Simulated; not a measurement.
Excited configurations of Po3+: one electron is placed in a higher orbital outside [Hg]. The ground configuration is [Hg] 6p1. All-electron calculation, Dirac Kohn-Sham, PBE, spin-unpolarised, spherical densities, point nucleus; open shells fill j = l - 1/2 first. Program: a radial shooting solver on a logarithmic mesh with Libxc functionals. Excitation = E - E(ground); binding = E(ion) - E, where the ion is the core of charge +4; n* = 4/sqrt(2 binding) in atomic units, and the quantum defect is n - n*.

| outer orbital | excitation (eV) | binding (eV) | quantum defect | eigenvalue (eV) |
|---|---|---|---|---|
| 5f5/2 | 20.626 | 16.678 | 1.387 | -13.088 |
| 6d3/2 | 16.234 | 21.071 | 2.786 | -17.860 |
| 6f5/2 | 26.452 | 10.853 | 1.521 | -9.326 |
| 7s1/2 | 16.223 | 21.082 | 3.787 | -18.665 |
| 7p1/2 | 19.534 | 17.771 | 3.500 | -15.705 |
| 7d3/2 | 25.062 | 12.243 | 2.783 | -10.778 |
| 7f5/2 | 29.871 | 7.434 | 1.589 | -6.525 |

The Delta-SCF ionisation energy is 37.305 eV (NIST Atomic Spectra Database: 36 eV, theoretical). Self-interaction in the functional shifts the binding energies and quantum defects, so they are the method's values and not measured ones. Spin polarisation and multiplet splitting are left out, so open shells lie too high by an amount that depends on their filling.

Beside tabulated values, note that spin-unpolarised runs miss the spin-polarisation part of the exchange energy of open shells.

Run times: 9 timed runs behind this needed 0.15 to 0.18 s of wall time each (median 0.16 s), on one thread (processor not recorded).
